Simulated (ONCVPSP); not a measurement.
# An odd input for ONCVPSP 4.0.1 (Am)

Command:

```bash
oncvpsp.x < Am.dat > Am.out
```

Input:

```
# ATOM AND REFERENCE CONFIGURATION
# atsym  z   nc   nv     iexc    psfile
  Am 95.00   14    4  -001012      upf
#
#   n    l    f
    1    0    2.00
    2    0    2.00
    2    1    6.00
    3    0    2.00
    3    1    6.00
    3    2   10.00
    4    0    2.00
    4    1    6.00
    4    2   10.00
    4    3   14.00
    5    0    2.00
    5    1    6.00
    5    2   10.00
    5    3    6.00
    6    0    2.00
    6    1    6.00
    6    2    2.00
    7    0    0.00
#
# PSEUDOPOTENTIAL AND OPTIMIZATION
# lmax
    3
#
#   l,   rc,      ep,       ncon, nbas, qcut
    0    2.60    0.00    3    6    4.90
    1    2.65    0.00    3    7    4.80
    2    3.10    0.00    5    8    3.50
    3    3.40    0.20    4    7    2.90
#
# LOCAL POTENTIAL
# lloc, lpopt,  rc(5),   dvloc0
    4    5    2.25    4.00
#
# VANDERBILT-KLEINMAN-BYLANDER PROJECTORs
# l, nproj, debl
    0    3    1.00
    1    2    2.70
    2    1    0.40
    3    1    0.90
#
# MODEL CORE CHARGE
# icmod, fcfact, rcfact
    1    0.75    0.00
#
# LOG DERIVATIVE ANALYSIS
# epsh1, epsh2, depsh
   -3.00    5.00    0.02
#
# OUTPUT GRID
# rlmax, drl
    6.00    0.01
#
# TEST CONFIGURATIONS
# ncnf
    4
# nvcnf
#   n    l    f
    4
    6    0    2.00
    6    1    6.00
    6    2    1.00
    7    0    2.00
#
    4
    6    0    2.00
    6    1    6.00
    6    2    1.00
    7    0    1.00
#
    4
    6    0    2.00
    6    1    6.00
    6    2    1.00
    7    0    0.00
#
    4
    6    0    2.00
    6    1    6.00
    6    2    0.00
    7    0    0.00
#
```

This is an input that runs to its end, with one change: occupation of the last valence shell set to 0.00. The unchanged file is no sound one. Note: no bound ghost flagged; GHOST(+) flagged for s at 135.3 eV.

**Question.** How does the run end?

**Answer.** The program refuses the input: "test_data: f <= 0.0, reference configuration line 18".

```
ONCVPSP  (Optimized Norm-Conservinng Vanderbilt PSeudopotential)
scalar-relativistic version 4.0.1

test_data: f <= 0.0, reference configuration line  18
ERROR: test_data found   1 ERROR; stopping
```
